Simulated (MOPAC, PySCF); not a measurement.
[W(=O)(OCH3)4], neutral singlet in the gas phase. 

Cartesian coordinates (Å):
```xyz
22

W      0.4736     0.2622     0.1312
O      0.5162    -1.4340    -0.1883
O      2.1724     0.6831     0.9274
C      2.7749     0.2796     2.1369
H      2.0220     0.3073     2.9587
H      3.6129     0.9652     2.3859
H      3.1683    -0.7593     2.0554
O     -1.2520     0.8580    -0.4712
C     -1.8471     0.8962    -1.7493
H     -1.1065     1.2629    -2.4975
H     -2.7226     1.5800    -1.7354
H     -2.1856    -0.1190    -2.0585
O      1.1637     1.1114    -1.4493
C      2.4301     1.0700    -2.0691
H      2.5274     1.9186    -2.7796
H      2.5670     0.1145    -2.6248
H      3.2292     1.1455    -1.2955
O     -0.2410     0.4435     1.9068
C     -1.5008     0.1240     2.4549
H     -2.3069     0.4416     1.7534
H     -1.6315     0.6493     3.4251
H     -1.5929    -0.9734     2.6217
```
Charge 0, spin multiplicity 1.

All levels are single points at this geometry (BP86-D3(BJ)/def2-SVP); Pople sets use spherical d functions. Orbital energies aren't observables, and empty levels follow the basis.

PM6 in MOPAC gives dipole (D) = 0.82.

### Question
Estimate the dipole (D) from each of these levels: B3LYP-D3(BJ)/def2-TZVP in PySCF; TPSSh-D3(BJ)/def2-TZVP in PySCF; B3LYP/6-31G* (LANL2DZ on W) in PySCF; B3LYP/LANL2DZ in PySCF; M06-2X/6-31G* (LANL2DZ on W) in PySCF; PBE/6-31G* (LANL2DZ on W) in PySCF; HF/6-31G* (LANL2DZ on W) in PySCF; PM7 in MOPAC.

### Answer

| level | dipole (D) |
|---|---|
| B3LYP-D3(BJ)/def2-TZVP in PySCF | 0.99 |
| TPSSh-D3(BJ)/def2-TZVP in PySCF | 0.99 |
| B3LYP/6-31G* (LANL2DZ on W) in PySCF | 0.76 |
| B3LYP/LANL2DZ in PySCF | 0.64 |
| M06-2X/6-31G* (LANL2DZ on W) in PySCF | 0.63 |
| PBE/6-31G* (LANL2DZ on W) in PySCF | 0.76 |
| HF/6-31G* (LANL2DZ on W) in PySCF | 0.80 |
| PM7 in MOPAC | 1.13 |
